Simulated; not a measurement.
Results of a calculation; reference values are marked as such.
I II, 52 electrons, occupied as [Kr] 4d9 5s2 5p4 6p1 (not the ground configuration).

Level of theory: non-relativistic Kohn-Sham, SCAN, spin-polarised, spherical densities, point nucleus; open shells are filled with parallel spins first (spin-orbit coupling, left out, can overturn this in heavy ions); meta-GGA in the generalised Kohn-Sham scheme; relativity is left out, which matters for an element this heavy (a radial shooting solver on a logarithmic mesh with Libxc functionals).

Energy parts (Ry):
total: -13836.58578
kinetic: 13831.69271
electron-nucleus: -32759.19911
Hartree: 5442.82572
exchange-correlation: -351.90510

Orbitals (lengths in bohr, moments of r in powers of bohr):
orbital,occ.,eigenvalue (Ry),<r^2>
1s up,1,-2331.903,0.001101
1s down,1,-2331.894,0.001101
2s up,1,-354.1973,0.01788
2s down,1,-354.1700,0.01788
2p up,3,-332.6699,0.01344
2p down,3,-332.6418,0.01344
3s up,1,-73.32846,0.1220
3s down,1,-73.31148,0.1220
3p up,3,-64.22433,0.1170
3p down,3,-64.20129,0.1169
3d up,5,-47.42541,0.09858
3d down,5,-47.39061,0.09854
4s up,1,-14.37814,0.6597
4s down,1,-14.25387,0.6604
4p up,3,-11.14422,0.7241
4p down,3,-11.02131,0.7244
4d up,5,-5.63784,0.9364
4d down,4,-5.51413,0.9334
5s up,1,-2.44567,4.020
5s down,1,-2.26673,4.101
5p up,3,-1.64356,5.178
5p down,1,-1.47818,5.330
6p up,1,-0.39704,37.30

The highest occupied level is 6p up at -5.402 eV. The electron density at the nucleus is 1.051e+05 e/bohr^3. Summed over all electrons, <r^2> = 82.41 bohr^2, which gives a Langevin (diamagnetic) susceptibility term of -65.3 x 10^-6 cm^3/mol.

The calculation behind this needed 0.39 s on one thread (processor not recorded).
